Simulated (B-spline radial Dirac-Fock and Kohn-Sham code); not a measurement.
## How the binding energies of At³⁺ add up

System: At³⁺, configuration [Xe] 4f14 5d10 6s2 6p2, inside a Watson sphere of charge -3 and radius 1.6 Å (a model of the Madelung potential; inside it an electron's potential energy is raised by 27.0 eV); nuclear rms radius 5.5391 fm (A = 210).

Model: Dirac-Fock ΔSCF + Breit + QED. Program: a radial finite-basis atomic code. Correlation energy is missing from these numbers. Energies are counted from the vacuum level.

All terms are in eV, carry their sign (relaxation lowers the binding energy) and add up to the binding energy; ⟨r⟩ is the mean radius of the orbital in the initial state.

```
  subshell  −ε (Koopmans)  relaxation    Gaunt  retardation  self-energy  vacuum polarisation  binding energy  ⟨r⟩ (bohr)
    K (1s)        96389.5      -97.32  -403.30        38.26      -249.51                55.87         95733.5       0.015
   L1 (2s)        17633.8      -58.11   -46.89         3.50       -38.73                 8.25         17501.8       0.064
L2 (2p1/2)        16927.5      -63.39   -79.91         8.08        -2.01                 0.69         16791.0       0.052
L3 (2p3/2)        14323.8      -58.67   -52.51        11.95        -3.34                -0.27         14221.0       0.061
   M1 (3s)         4381.3      -32.34    -8.83         0.62        -9.04                 1.90          4333.6       0.165
M2 (3p1/2)         4063.2      -33.73   -15.33         1.30        -0.67                 0.17          4014.9       0.156
M3 (3p3/2)         3469.2      -31.13    -9.64         2.33        -0.85                -0.08          3429.9       0.173
M4 (3d3/2)         2957.3      -34.51    -6.75         0.63         0.63                -0.09          2917.2       0.150
M5 (3d5/2)         2833.5      -33.62    -4.64         0.69         0.30                -0.09          2796.1       0.155
   N1 (4s)         1076.8      -13.87    -1.85         0.12        -2.31                 0.49          1059.4       0.363
N2 (4p1/2)          936.3      -13.93    -3.34         0.27        -0.12                 0.04           919.2       0.363
N3 (4p3/2)          786.0      -12.50    -1.86         0.52        -0.16                -0.03           772.0       0.397
N4 (4d3/2)          558.3      -12.55    -0.94         0.07         0.19                -0.03           545.0       0.399
N5 (4d5/2)          530.0      -12.11    -0.46         0.09         0.11                -0.03           517.6       0.410
N6 (4f5/2)          231.6      -12.40     0.24        -0.09         0.15                -0.02           219.4       0.414
N7 (4f7/2)          224.9      -12.16     0.44        -0.08         0.13                -0.02           213.2       0.419
   O1 (5s)          217.2       -4.27    -0.30         0.01        -0.48                 0.10           212.3       0.796
O2 (5p1/2)          164.8       -4.03    -0.55         0.04         0.00                 0.00           160.2       0.843
O3 (5p3/2)          134.1       -3.43    -0.25         0.09        -0.01                -0.01           130.5       0.923
O4 (5d3/2)          56.30       -2.73    -0.03        -0.01         0.05                -0.01           53.58       1.088
O5 (5d5/2)          52.12       -2.56     0.04         0.00         0.04                -0.01           49.63       1.122
   P1 (6s)          25.73       -0.63    -0.04         0.00        -0.08                 0.02           25.00       1.899
 P2,3 (6p)          11.08       -0.32    -0.04         0.01         0.01                 0.00           10.73       2.541
```

For the deepest level, K (1s), the Breit terms make up -0.381 % of the binding energy, QED -0.202 % and orbital relaxation -0.102 %.

Spin-orbit splittings: 2p 2570.0 eV, 3p 585.1 eV, 3d 121.1 eV, 4p 147.2 eV, 4d 27.44 eV, 4f 6.26 eV, 5p 29.70 eV, 5d 3.94 eV.

Values without a named source are computed, but for edge energies of neutral atoms, which are taken from tables.
